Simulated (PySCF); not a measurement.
Point groups of optimised structures. Method: PBE0-D3(BJ)/def2-SVP geometry optimisation, gas phase in PySCF. The symmetry is that of the one conformer found, every atom within 0.08 Å of its image; none is proved a minimum here.

**Question.** `[CH3:1][GeH2:2][C@H:3]([CH3:4])[SiH3:5]` with C1–Ge2–C3–C4 62°: symmetry, top, dipole?

**Answer.** C1; asymmetric top; symmetry number 1; this conformer is chiral (no improper operation); dipole 0.76 D.

**Question.** What symmetry has `[Cl:1][B:2]([Cl:3])[CH:4]1[CH:5]=[CH:6]1` with Cl1–B2–C4–C5 28°?

**Answer.** Cs; asymmetric top; symmetry number 1; 2 operations, which sort the 9 atoms into 7 sets; dipole 2.16 D, in the ab plane, which is the mirror.

**Question.** Point group, rotor type and polarity of `[GaH]` [singlet]?

**Answer.** C∞v; linear; symmetry number 1; dipole 0.21 D, along the axis.

**Question.** `[F:1][CH2:2][SiH2:3][O:4][SiH2:5][SiH3:6]` with F1–C2–Si3–O4 -55°, C2–Si3–O4–Si5 53°, Si3–O4–Si5–Si6 41°: symmetry, top, dipole?

**Answer.** C1; asymmetric top; symmetry number 1; this conformer is chiral (no improper operation); dipole 1.57 D; A, B, C = 2366, 1133, 954.7 MHz.

**Question.** Point group, rotor type and polarity of `[Cl:1][CH2:2][GeH:3]1[CH:4]=[CH:5][CH:6]=[CH:7]1` with Cl1–C2–Ge3–C4 51°?

**Answer.** Cs; asymmetric top; symmetry number 1; 2 operations, which sort the 14 atoms into 9 sets; dipole 1.23 D, in the ab plane, which is the mirror; heavy atoms equivalent by symmetry: C4/C7, C5/C6.

Time and hardware: 5 timed runs behind this (PBE0-D3(BJ)/def2-SVP geometry optimisation; inputs of 2 to 17 atoms) took 1.4 s to 3.1 min of wall time each (median 84 s), on one thread of Arm Neoverse V1 or Intel Xeon at 2.7 GHz (where recorded). Some hosts were shared, so the times are rough.
